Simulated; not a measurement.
Problem. Ac4+, configuration [Hg] 6p5. Method: Dirac Kohn-Sham, BLYP, spin-unpolarised, spherical densities, finite nucleus; open shells fill j = l - 1/2 first; Fermi nuclear charge, rms radius 5.6697 fm; computed with a radial shooting solver on a logarithmic mesh with Libxc functionals. Some entries of the table are withheld. Estimate them.

| orbital | occ. | eigenvalue (eV) | <r> (bohr) |
|---|---|---|---|
| 1s1/2 | 2 | -106801.1 | 0.01434 |
| 2s1/2 | 2 | -19725.95 | (1) |
| 2p1/2 | 2 | (2) | 0.04832 |
| 2p3/2 | 4 | (3) | 0.05814 |
| 3s1/2 | 2 | -4944.023 | 0.1547 |
| 3p1/2 | 2 | -4618.899 | 0.1455 |
| 3p3/2 | 4 | -3876.781 | 0.1632 |
| 3d3/2 | 4 | -3349.463 | 0.1410 |
| 3d5/2 | 6 | -3196.319 | 0.1463 |
| 4s1/2 | 2 | -1253.908 | 0.3376 |
| 4p1/2 | 2 | -1108.311 | (4) |
| 4p3/2 | 4 | -918.1747 | (5) |
| 4d3/2 | 4 | (6) | (7) |
| 4d5/2 | 6 | (8) | (9) |
| 4f5/2 | 6 | -339.0693 | 0.3761 |
| 4f7/2 | 8 | -330.1894 | 0.3816 |
| 5s1/2 | 2 | -295.8349 | 0.7147 |
| 5p1/2 | 2 | -240.8900 | 0.7474 |
| 5p3/2 | 4 | -198.1200 | 0.8274 |
| 5d3/2 | 4 | -117.7066 | 0.9426 |
| 5d5/2 | 6 | -111.4949 | 0.9717 |
| 6s1/2 | 2 | -73.4712 | 1.572 |
| 6p1/2 | 2 | -57.6151 | 1.742 |
| 6p3/2 | 3 | -50.1001 | 1.934 |

Solution. 
(1) 2s1/2 <r> (bohr): 0.05946
(2) 2p1/2 eigenvalue (eV): -19018.01
(3) 2p3/2 eigenvalue (eV): -15767.70
(4) 4p1/2 <r> (bohr): 0.3365
(5) 4p3/2 <r> (bohr): 0.3724
(6) 4d3/2 eigenvalue (eV): -682.7981
(7) 4d3/2 <r> (bohr): 0.3710
(8) 4d5/2 eigenvalue (eV): -647.5432
(9) 4d5/2 <r> (bohr): 0.3819

Time and hardware: the run behind this took 0.22 s on one thread (processor not recorded).
